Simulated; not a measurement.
Bk LXXXVII, 11 electrons, occupied as [Ne] 3s1. All-electron calculation, Dirac Kohn-Sham, relativistic LDA (MacDonald-Vosko exchange, VWN5 correlation), spin-unpolarised, spherical densities, finite nucleus; Fermi nuclear charge, rms radius 5.82 fm (estimated from 0.836 A^(1/3) + 0.57 fm). Program: a radial shooting solver on a logarithmic mesh with Libxc functionals.

Normalised radial functions P(r) = r R(r) (large component), r in bohr:

r           2s1/2    3s1/2
0.001487   1.6817   0.8871
0.001663   1.7817   0.9389
0.001845   1.8751   0.9870
0.002048   1.9679   1.0347
0.002272   2.0589   1.0810
0.002541   2.1531   1.1284
0.00282    2.2351   1.1691
0.003129   2.3096   1.2052
0.003472   2.3740   1.2354
0.003883   2.4287   1.2594
0.004309   2.4625   1.2718
0.004781   2.4760   1.2726
0.005305   2.4653   1.2593
0.005886   2.4258   1.2297
0.006584   2.3458   1.1765
0.007306   2.2318   1.1047
0.008106   2.0748   1.0087
0.008995   1.8703   0.8863
0.01006    1.5930   0.7229
0.01116    1.2796   0.5408
0.01239    0.9112   0.3296
0.01374    0.4889   0.0907
0.01537   -0.0224  -0.1938
0.01706   -0.5426  -0.4771
0.01893   -1.0960  -0.7706
0.021     -1.6687  -1.0630
0.02349   -2.2867  -1.3604
0.02607   -2.8389  -1.6023
0.02892   -3.3456  -1.7911
0.03209   -3.7815  -1.9062
0.0359    -4.1435  -1.9241
0.03983   -4.3568  -1.8229
0.0442    -4.4353  -1.5949
0.04904   -4.3715  -1.2351
0.05441   -4.1675  -0.7491
0.06086   -3.8070  -0.1066
0.06753   -3.3679   0.5651
0.07494   -2.8628   1.2609
0.08315   -2.3305   1.9239
0.093     -1.7715   2.5322
0.1032    -1.3015   2.9399
0.1145    -0.9034   3.1548
0.1271    -0.5890   3.1593
0.1421    -0.3440   2.9413
0.1577    -0.1929   2.5728
0.175     -0.0993   2.1050
0.1942    -0.0466   1.6054
0.2172    -0.0183   1.1025
0.241     -0.0068   0.7148
0.2674    -0.0022   0.4242
0.2967    -0.0006   0.2286
0.3318    -0.0001   0.1043
0.3682    0.0000   0.0446
0.4086    0.0000   0.0167

2s1/2: eigenvalue -33615 eV, 1 radial node at r = 0.0153 bohr, <r> = 0.0516 bohr, 90 % of the charge inside 0.0819 bohr. 3s1/2: eigenvalue -13815.2 eV, 2 radial nodes at r = 0.0143, 0.0619 bohr, <r> = 0.126 bohr, 90 % of the charge inside 0.186 bohr.

Cost: the calculation behind this took 0.03 s of wall time on one thread (processor not recorded).
